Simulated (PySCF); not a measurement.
An unknown is described by computed data only.

Formula: C4H10N2OSi2.

* 1H NMR: chemical shifts (computed TMS as zero) by class: 5.05 (1 H), 4.88 (1 H), 4.82 (1 H), 4.43 (1 H), 4.15 (1 H), 1.20 (1 H), 1.06 (1 H), 0.89 (1 H), 0.84 (1 H), 0.75 (1 H) ppm [GIAO PBE0/pcSseg-1]
* 13C NMR: chemical shifts (computed TMS as zero) by class: 122.4 (1 C), 52.0 (1 C), 7.2 (1 C), 4.8 (1 C) ppm [GIAO PBE0/pcSseg-1]
* Polarisability: 108.9 au [CAM-B3LYP/def2-SVPD]
* Triplet: lowest triplet excitation (Tamm–Dancoff): 6.20 eV [TDA CAM-B3LYP/def2-SVPD]
* Rotational structure: rotational constants A, B, C: 3.389, 0.518, 0.477 GHz [PBE0-D3(BJ)/def2-SVP]
* NMR, other nuclei: isotropic shieldings of nuclei other than C and H, by class: -44 (1 N), 226 (1 N), 279 (1 O), 343 (1 Si), 372 (1 Si) ppm [GIAO PBE0/pcSseg-1]
* UV, first state: lowest singlet excitation: 6.60 eV (188 nm, f = 0.015) [TDDFT CAM-B3LYP/def2-SVPD]
* Valence photoelectron: vertical ionisation energy: 9.73 eV [ΔSCF CAM-B3LYP/def2-SVPD]
* UV, strongest line: among the 10 lowest singlet transitions: S4 at 7.46 eV (166 nm, f = 0.043) [TDDFT CAM-B3LYP/def2-SVPD]

Electronic properties: PySCF, gas phase, density fitting. Levels stand in brackets. One conformer (not necessarily the lowest) at the PBE0-D3(BJ)/def2-SVP geometry, without solvent, vibrations or thermal averaging. NMR values are class means; diastereotopic atoms form classes of their own.

Problem. Give a SMILES that accounts for the data.

Solution. Numbering: `[N:1]#[C:2][CH2:3][O:4][Si@H:5]1[CH2:6][CH2:7][SiH2:8][NH:9]1`. Its formula, C4H10N2OSi2, gives 3 degrees of unsaturation: 1 ring and 2 π bonds in the structure found. 4 carbons fall into 4 classes; from least to most shielded: nitrile carbon [C2] (122.4 ppm), chain sp3 carbon bound to oxygen [C3] (52.0 ppm), ring sp3 carbon bound to silicon [C6] (7.2 ppm), ring sp3 carbon bound to silicon [C7] (4.8 ppm). Hydrogen classes from least to most shielded: 1 H on an oxygen-bound silicon, Si5 (5.05 ppm), 1 H on an SiH2 silicon, Si8 (4.88 ppm), 1 H on an SiH2 silicon, Si8 (4.82 ppm), 1 H on an sp3 carbon bound to oxygen, C3 (4.43 ppm), 1 H on an sp3 carbon bound to oxygen, C3 (4.15 ppm), 1 H on an sp3 carbon bound to silicon, C6 (1.20 ppm), 1 H on an sp3 carbon bound to silicon, C7 (1.06 ppm), 1 H on an sp3 carbon bound to silicon, C6 (0.89 ppm), 1 H on an sp3 carbon bound to silicon, C7 (0.84 ppm), 1 H on a nitrogen bridging silicon atoms, N9 (0.75 ppm). The other shieldings belong to: -44 ppm, nitrile nitrogen [N1]; 226 ppm, nitrogen bridging silicon atoms [N9]; 279 ppm, silyl ether oxygen [O4]; 343 ppm, oxygen-bound silicon [Si5]; 372 ppm, SiH2 silicon [Si8]. The first electron is taken from the HOMO, whose largest Löwdin shares are 0.46 on the nitrogen bridging silicon atoms, 0.13 on the SiH2 silicon, 0.09 on an Si–H hydrogen and 0.07 on the oxygen-bound silicon. The optimised geometry has point group C1 and is an asymmetric top. Structure: `N#CCO[Si@H]1CC[SiH2]N1`. Computed isomers that give other values at the same levels: `Cc1cc(N([SiH3])[SiH3])on1` (13C chemical shifts (computed TMS as zero) by class: 174.4 (1 C), 164.7 (1 C), 85.1 (1 C), 13.9 (1 C) ppm); `CO[Si@@H]1C[C@H](C#N)[SiH2]N1` (13C chemical shifts (computed TMS as zero) by class: 125.4 (1 C), 52.6 (1 C), 15.0 (1 C), 8.8 (1 C) ppm); `CO[Si@@H]1C[C@@H](C#N)[SiH2]N1` (13C chemical shifts (computed TMS as zero) by class: 125.7 (1 C), 51.3 (1 C), 14.9 (1 C), 7.6 (1 C) ppm). The assignments are read from this structure; whether some other isomer fits the data as well wasn't checked. The mirror image fits equally.

Wall-clock times with 19 atoms in the input: PBE0/pcSseg-1 NMR shielding (4 runs), 36 to 99 s each; PBE0-D3(BJ)/def2-SVP geometry optimisation, 4.8 min; TDDFT CAM-B3LYP/def2-SVPD, 7.1 min. They ran on one thread of Arm Neoverse N1 or Arm Neoverse V2. This isn't a like-for-like benchmark. The hosts were shared with other jobs.
